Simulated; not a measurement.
Results of a calculation; reference values are marked as such.
Species: the tellurium ion Te4+. Configuration: [Kr] 4d10 5s2 (the NIST ground configuration).

Level of theory: Dirac Kohn-Sham, HCTH/407, spin-unpolarised, spherical densities, point nucleus (a radial shooting solver on a logarithmic mesh with Libxc functionals).

Energy parts (hartree):
| part | energy |
|---|---|
| total | -6797.69881 |
| kinetic | 7188.55420 |
| electron-nucleus | -16434.96781 |
| Hartree | 2627.98404 |
| exchange-correlation | -179.26925 |

Orbitals (lengths in bohr, moments of r in powers of bohr):
orbital  occ.  eigenvalue (hartree)      <r^4>      <r>
1s1/2       2             -1162.842  2.876e-06  0.02782
2s1/2       2             -179.8880  0.0004915   0.1194
2p1/2       2             -168.7335  0.0003145   0.1008
2p3/2       4             -158.6455  0.0003747   0.1064
3s1/2       2             -37.15034    0.02136   0.3216
3p1/2       2             -32.55297    0.02044   0.3119
3p3/2       4             -30.66797    0.02342   0.3233
3d3/2       4             -22.54776    0.01929   0.2941
3d5/2       6             -22.15236    0.02013   0.2977
4s1/2       2              -7.67520     0.6384   0.7631
4p1/2       2              -6.08906     0.8053   0.7987
4p3/2       4              -5.72959     0.9242   0.8267
4d3/2       4              -3.18469      1.864   0.9476
4d5/2       6              -3.12918      1.952   0.9586
5s1/2       2              -1.95814      21.86    1.864

The highest occupied level is 5s1/2 at -53.284 eV. The density falls to 0.001 e/bohr^3 at r = 3.25 bohr. For comparison, the ionisation energy in NIST's Atomic Spectra Database is 59 eV (measured). In exact Kohn-Sham theory the highest level is minus the ionisation energy, but local and semilocal functionals leave it too shallow, through self-interaction and a potential that decays too fast; potentials with the right tail come closer. Summed over all electrons, <r^2> = 26.40 bohr^2, which gives a Langevin (diamagnetic) susceptibility term of -20.9 x 10^-6 cm^3/mol.

The run behind this took 0.18 s on one thread (processor not recorded).
